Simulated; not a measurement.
`[CH3][AlH][S]CF`. Charge 0, multiplicity 1. All single points use the PBE0-D4/def2-TZVP geometry. It is one conformer, not always the lowest.

```xyz
11

C     0.820    2.305   -0.332
Al    0.482    0.393   -0.316
S    -1.407   -0.349    0.510
C    -1.091   -2.129    0.458
F    -0.399   -2.550    1.568
H     1.697    2.545    0.279
H    -0.023    2.882    0.052
H     1.040    2.656   -1.346
H     1.449   -0.721   -0.897
H    -2.058   -2.634    0.448
H    -0.509   -2.398   -0.425
```

(1) What is the dipole moment at ωB97M-V/def2-TZVPP? (Estimate.)

(2) And with PBE, r2SCAN, B3LYP? (Best estimate.)

(3) Give the Mulliken charges with ωB97M-V, r2SCAN, PBE in def2-TZVPP. (An estimate is asked.)

## Answers

(1) The calculation gave: 1.78 D, with components (0.31, 0.75, -1.58) D in this frame, pointing from negative to positive charge.

(2) The program gave: PBE 1.61 D, r2SCAN 1.68 D, B3LYP 1.75 D.

(3) Computed: 
```json
{"atom": "C1", "ωB97M-V": "-0.51", "r2SCAN": "-0.38", "PBE": "-0.43"}
{"atom": "Al2", "ωB97M-V": "0.44", "r2SCAN": "0.50", "PBE": "0.38"}
{"atom": "S3", "ωB97M-V": "-0.19", "r2SCAN": "-0.25", "PBE": "-0.21"}
{"atom": "C4", "ωB97M-V": "0.00", "r2SCAN": "0.15", "PBE": "0.04"}
{"atom": "F5", "ωB97M-V": "-0.21", "r2SCAN": "-0.22", "PBE": "-0.18"}
{"atom": "H6", "ωB97M-V": "0.11", "r2SCAN": "0.07", "PBE": "0.10"}
{"atom": "H7", "ωB97M-V": "0.12", "r2SCAN": "0.07", "PBE": "0.10"}
{"atom": "H8", "ωB97M-V": "0.11", "r2SCAN": "0.07", "PBE": "0.10"}
{"atom": "H9", "ωB97M-V": "-0.12", "r2SCAN": "-0.16", "PBE": "-0.12"}
{"atom": "H10", "ωB97M-V": "0.13", "r2SCAN": "0.08", "PBE": "0.12"}
{"atom": "H11", "ωB97M-V": "0.13", "r2SCAN": "0.08", "PBE": "0.11"}
```

B3LYP here is the variant with VWN-RPA as its local correlation; programs differ in this.

Wall-clock times of runs on this molecule (11 atoms): PBE0-D4/def2-TZVPP single point, 3 s; wB97M-V/def2-TZVPP single point, 11 s; PBE0-D4/def2-TZVP relaxation, 42 s. They ran on 4 threads of Arm Neoverse V1. The hosts were shared, so the times are rough. The program was a development build.
